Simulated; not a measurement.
Values are calculated unless marked as measured or tabulated.
All-electron atom: Es LXXVII in [Ar] 3d5.

Level of theory: Dirac Kohn-Sham, relativistic LDA (MacDonald-Vosko exchange, VWN5 correlation), spin-unpolarised, spherical densities, finite nucleus; open shells fill j = l - 1/2 first; Fermi nuclear charge, rms radius 5.85 fm (estimated from 0.836 A^(1/3) + 0.57 fm) (a radial shooting solver on a logarithmic mesh with Libxc functionals).

Energy parts (eV):
total: -743483.21
kinetic: 984991.87
electron-nucleus: -1806177.65
Hartree: 83567.13
exchange-correlation: -5864.56

Orbitals (lengths in bohr, moments of r in powers of bohr):
1s1/2: occ. 2; eigenvalue (eV) -143618.1; <r^2> 0.0002137; small-component weight 1.50e-01
2s1/2: occ. 2; eigenvalue (eV) -32450.13; <r^2> 0.003077; small-component weight 3.63e-02
2p1/2: occ. 2; eigenvalue (eV) -31659.90; <r^2> 0.002078; small-component weight 3.64e-02
2p3/2: occ. 4; eigenvalue (eV) -26152.09; <r^2> 0.003203; small-component weight 3.00e-02
3s1/2: occ. 2; eigenvalue (eV) -12301.25; <r^2> 0.01867; small-component weight 1.36e-02
3p1/2: occ. 2; eigenvalue (eV) -11974.23; <r^2> 0.01646; small-component weight 1.35e-02
3p3/2: occ. 4; eigenvalue (eV) -10553.46; <r^2> 0.02145; small-component weight 1.17e-02
3d3/2: occ. 4; eigenvalue (eV) -10097.50; <r^2> 0.01556; small-component weight 1.15e-02
3d5/2: occ. 1; eigenvalue (eV) -9808.010; <r^2> 0.01683; small-component weight 1.11e-02

The highest occupied level is 3d5/2 at -9808.0 eV. The electron density at the nucleus is 1.088e+07 e/bohr^3. The density falls to 0.001 e/bohr^3 at r = 0.45 bohr. For comparison, the ionisation energy in NIST's Atomic Spectra Database is 9910 eV (theoretical). In exact Kohn-Sham theory the highest level is minus the ionisation energy, but local and semilocal functionals leave it too shallow, through self-interaction and a potential that decays too fast; potentials with the right tail come closer.

Beside tabulated values, note that spin-unpolarised runs miss the spin-polarisation part of the exchange energy of open shells.

The run behind this needed 0.07 s (wall time) on one thread (processor not recorded).
